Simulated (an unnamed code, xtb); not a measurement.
Isomers of C4H5BN2 in order of energy

3 gas-phase structures of C4H5BN2, from a drawn sample of its isomers (lower ones may exist). Each was relaxed with GFN2-xTB:

A. `Bc1ccncn1`, a singlet
B. `Bc1ncccn1`, a singlet
C. `Bc1cncnc1`, a singlet

Question: Estimate their order in r2SCAN-D4/def2-SVP energy at these geometries, lowest first.

Answer: Calculated order at r2SCAN-D4/def2-SVP: C (0.0), A (5.8), B (7.4) kcal/mol.

Energies above the lowest of each column, in kcal/mol; the last columns are at PBE0-D3(BJ)/def2-SVP geometries:

```tsv
structure	GFN2-xTB	HF/STO-3G	r2SCAN-D4/def2-SVP	PBE0-D3(BJ)/def2-SVP	CCSD(T)/def2-SVP + ΔMP2/def2-TZVPP
C	0.0	0.0	0.0	0.0	0.0
A	3.6	3.5	5.8	6.0	5.4
B	5.0	4.1	7.4	7.6	7.0
```

Every level run on C puts it lowest or level with the lowest. Flexible structures stand in one conformer each, not always the lowest. B keeps a small imaginary mode. ΔMP2 is the change of the MP2 energy from the smaller to the larger basis.

Programs: unnamed code, xtb 6.7.1.

Wall times with 12 atoms in the input: unnamed code (15 runs), 0.55 to 60 s each. They ran on 2 threads of AMD EPYC (Zen 3). The hosts were shared, and the unnamed code was a development build.
